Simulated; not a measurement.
Basis sets compared for GeCl(vinyl)3 (C6H9ClGe). The state is a singlet with charge 0. Geometry B3LYP-D4/def2-SVP. The program on 4 threads of Intel Xeon on a shared host; times are rough, and most runs start from earlier orbitals.

```xyz
17

Ge    0.0063    0.0009   -0.0030
Cl   -2.1896   -0.0897    0.0296
C     0.6403   -1.7290   -0.6337
C    -0.1632   -2.7454   -0.9618
H     1.7285   -1.8535   -0.7172
H    -1.2528   -2.6603   -0.8913
H     0.2335   -3.7047   -1.3137
C     0.5896    0.3634    1.8193
C    -0.2421    0.5105    2.8552
H     1.6728    0.4475    1.9814
H    -1.3278    0.4340    2.7337
H     0.1265    0.7136    3.8673
C     0.5014    1.4390   -1.2193
C    -0.3800    2.2024   -1.8726
H     1.5764    1.6146   -1.3615
H    -1.4595    2.0561   -1.7598
H    -0.0602    3.0006   -2.5525
```

Binding counts from free atoms (Ge triplet, Cl doublet, C triplet, H doublet) in the same basis, without a counterpoise term.

```
               level  functions  energy (Eh)  HOMO (eV)  LUMO (eV)  binding per atom (eV)  wall time
     PBE-D4/def2-SVP        179   -2769.8468      -6.64      -1.47                   4.34      4.7 s
    PBE-D4/def2-TZVP        325   -2770.5248      -6.74      -1.67                   4.31       16 s
    PBE0-D4/def2-SVP        179   -2769.9721      -7.83      -0.50                   4.28      8.5 s
   PBE0-D4/def2-TZVP        325   -2770.6422      -7.89      -0.69                   4.24       26 s
r2SCAN0-D4/def2-TZVP        325   -2771.1064      -8.03      -0.59                   4.16       31 s
```

Estimate the rows for PBE-D4/def2-TZVPD, PBE0-D4/def2-TZVPD, r2SCAN0-D4/def2-TZVPD.


| level | functions | energy (Eh) | HOMO (eV) | LUMO (eV) | binding per atom (eV) | wall time |
| --- | --- | --- | --- | --- | --- | --- |
| PBE-D4/def2-TZVPD | 403 | -2770.5270 | -6.78 | -1.72 | 4.31 | 14 s |
| PBE0-D4/def2-TZVPD | 403 | -2770.6439 | -7.91 | -0.75 | 4.24 | 29 s |
| r2SCAN0-D4/def2-TZVPD | 403 | -2771.1077 | -8.04 | -0.64 | 4.16 | 35 s |
